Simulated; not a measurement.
Consider the formal exchange of groups at the Se–C bond: `COC(F)[SeH]` + `[F][GaH][SH]` → `[F][Ga]([SH])[SeH]` + `COCF`.

Computed with an electronic-structure code on PBE0-D4/def2-TZVP structures; ΔE is electronic, products minus reactants. CCSD(T)/CBS adds triple-zeta CCSD(T) − MP2 to the extrapolated MP2 energy (def2 sets, frozen cores). Functionals use def2-TZVPP. For Ga, Se outer-core shells are correlated without core-valence functions, which leaves a few kJ/mol of doubt a bond. Scalar relativity is left out up to krypton. One conformer a species, not always the lowest.

**Question.** Is it downhill or uphill in electronic energy at CCSD(T)/CBS, and by how much? (Best estimate.)

**Answer.** The calculation gave: Downhill: ΔE = -154.4 kJ/mol.

**Question.** What do these levels give: PBE-D4, PBE0-D4, ωB97X-V, ωB97M-V, B2PLYP, PBE, CCSD(T)/def2-TZVPP, HF/def2-QZVPP, MP2/def2-QZVPP, SCS-MP2/def2-QZVPP, HF/CBS(def2), CCSD/CBS(def2)? (Estimate.)

**Answer.** The calculation gave: PBE-D4 -145.3, PBE0-D4 -153.3, ωB97X-V -147.5, ωB97M-V -147.3, B2PLYP -153.9, PBE -145.8, CCSD(T)/def2-TZVPP -153.0, HF/def2-QZVPP -166.6, MP2/def2-QZVPP -156.9, SCS-MP2/def2-QZVPP -154.8, HF/CBS(def2) -166.4, CCSD/CBS(def2) -156.8 kJ/mol.

Largest T1 diagnostic among the species: 0.014.

In def2-TZVPP, CCSD(T) changes the Hartree–Fock value by +15.0 kJ/mol (the triples alone add +2.4 kJ/mol) and MP2 changes it by +11.4 kJ/mol. From PBE to PBE0 (25 % exact exchange), in def2-TZVPP and without D4, ΔE moves by −7.8 kJ/mol.

Wall-clock times of runs on species here (5 to 10 atoms): PBE-D4/def2-TZVPP single point (4 runs), 1.3 to 3 s each on 2 to 4 threads; PBE0-D4/def2-TZVP vibrational analysis (3 runs), 31 to 77 s each on 2 to 4 threads, plus one NVIDIA H100 GPU for one of the runs. They ran on various AMD EPYC and Arm Neoverse processors (where recorded). Some hosts and some GPUs were shared with other jobs. The program was a development build.
